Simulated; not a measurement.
Reactions of H6O4Si2, SMILES `O[SiH2]O[SiH](O)O`.

Gas-phase electronic energies from the program, PBE0-D4/def2-TZVP geometries. CCSD(T)/CBS adds triple-zeta CCSD(T) − MP2 to the extrapolated MP2 energy (def2 sets, frozen cores). This one scheme is used for every species. Functionals use def2-TZVPP. B3LYP here is the variant with VWN-RPA as its local correlation; programs differ in this. One conformer a species, not always the lowest.

| reaction | MP2/CBS(def2) (kJ/mol) | B3LYP-D4 (kJ/mol) |
| --- | --- | --- |
| `O[SiH2]O[SiH](O)O` + `CNC` → `CN(C)[SiH](O)O` + `O[SiH2]O` | 64 | 68 |
| `O[SiH2]O[SiH](O)O` + `OC[SiH](F)F` → `O[SiH](O)[SiH](F)F` + `OCO[SiH2]O` | 213 | 194 |
| `O[SiH2]O[SiH](O)O` + CH₃OH → `CO[SiH2]O[SiH](O)O` + H₂O | -6 | -4 |
| `O[SiH2]O[SiH](O)O` → `O[SiH](O)O` + `O[SiH]` | 334 | 311 |
| `O[SiH2]O[SiH](O)O` + `O[SiH](F)S` → `O[SiH](O)S[SiH](O)F` + `O[SiH2]O` | 53 | 58 |
| `O[SiH2]O[SiH](O)O` + `F[Si](F)(F)CS` → `O[SiH](O)[Si](F)(F)F` + `O[SiH2]OCS` | 256 | 230 |
| `O[SiH2]O[SiH](O)O` + `O[SiH2]S` → `O[SiH2]O[SiH2]S` + `O[SiH](O)O` | 0 | 0 |
| `O[SiH2]O[SiH](O)O` + `O=C=CF` → `O[SiH](O)O[SiH2]F` + `O=C=CO` | -67 | -59 |
| `O[SiH2]O[SiH](O)O` + `S[SiH](Cl)Cl` → `O[SiH2]S[SiH](Cl)Cl` + `O[SiH](O)O` | 46 | 54 |
| `O[SiH2]O[SiH](O)O` → `O[SiH2]O` + `O[Si]O` | 284 | 264 |

(1) Give the CCSD(T)/CBS values in the same order. (Estimate.)

Largest T1 diagnostic: 0.016, for `O[SiH]`.

## Answers

(1) The calculation gave: 67, 204, -5, 317, 59, 246, 1, -64, 51, 272 kJ/mol.

Wall times of runs on species here (3 to 15 atoms): PBE0-D4/def2-TZVPP single point (25 runs), 0.2 to 16 s each on 2 to 4 threads, plus one NVIDIA H100 GPU for 6 of the runs; PBE0-D4/def2-TZVP vibrational analysis (14 runs), 0.8 s to 5.7 min each on 2 to 4 threads. They ran on various AMD EPYC, Arm Neoverse and Intel Xeon processors (where recorded). Some hosts and some GPUs were shared, and the program was a development build.
